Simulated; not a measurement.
Species: the palladium ion Pd12+. Configuration: [Ar] 3d(3/2: 4, 5/2: 5) 4s2 4p(1/2: 2, 3/2: 3) (not the ground configuration).

Calculated with a radial shooting solver on a logarithmic mesh with Libxc functionals: Dirac Kohn-Sham, relativistic LDA (MacDonald-Vosko exchange, VWN5 correlation), spin-unpolarised, spherical densities, finite nucleus; Fermi nuclear charge, rms radius 4.5318 fm.

Energy parts (eV):
part                       energy
total                 -135425.441
kinetic                141180.540
electron-nucleus      -318584.493
Hartree                 45308.118
exchange-correlation    -3329.606

Orbitals (lengths in bohr, moments of r in powers of bohr; r(max) is where P^2 peaks):
1s1/2: occ. 2; eigenvalue (eV) -24313.96; <1/r> 48.06; <r^2> 0.001381; <r> 0.03197; r(max) 0.02074
2s1/2: occ. 2; eigenvalue (eV) -3809.912; <1/r> 11.06; <r^2> 0.02260; <r> 0.1383; r(max) 0.1173
2p1/2: occ. 2; eigenvalue (eV) -3561.027; <1/r> 11.05; <r^2> 0.01690; <r> 0.1173; r(max) 0.09067
2p3/2: occ. 4; eigenvalue (eV) -3402.957; <1/r> 10.41; <r^2> 0.01822; <r> 0.1223; r(max) 0.09483
3s1/2: occ. 2; eigenvalue (eV) -911.8822; <1/r> 3.904; <r^2> 0.1616; <r> 0.3759; r(max) 0.3407
3p1/2: occ. 2; eigenvalue (eV) -813.5147; <1/r> 3.819; <r^2> 0.1561; <r> 0.3666; r(max) 0.3264
3p3/2: occ. 4; eigenvalue (eV) -784.9869; <1/r> 3.664; <r^2> 0.1648; <r> 0.3769; r(max) 0.3359
3d3/2: occ. 4; eigenvalue (eV) -611.2351; <1/r> 3.513; <r^2> 0.1429; <r> 0.3468; r(max) 0.2762
3d5/2: occ. 5; eigenvalue (eV) -605.4072; <1/r> 3.473; <r^2> 0.1454; <r> 0.3501; r(max) 0.2789
4s1/2: occ. 2; eigenvalue (eV) -321.5821; <1/r> 1.648; <r^2> 0.8147; <r> 0.8517; r(max) 0.8047
4p1/2: occ. 2; eigenvalue (eV) -287.0856; <1/r> 1.571; <r^2> 0.8739; <r> 0.8796; r(max) 0.8255
4p3/2: occ. 3; eigenvalue (eV) -280.6867; <1/r> 1.527; <r^2> 0.9103; <r> 0.8980; r(max) 0.8442

The highest occupied level is 4p3/2 at -280.69 eV. The density falls to 0.001 e/bohr^3 at r = 2.02 bohr.

The run behind this took 0.09 s of wall time on one thread (processor not recorded).
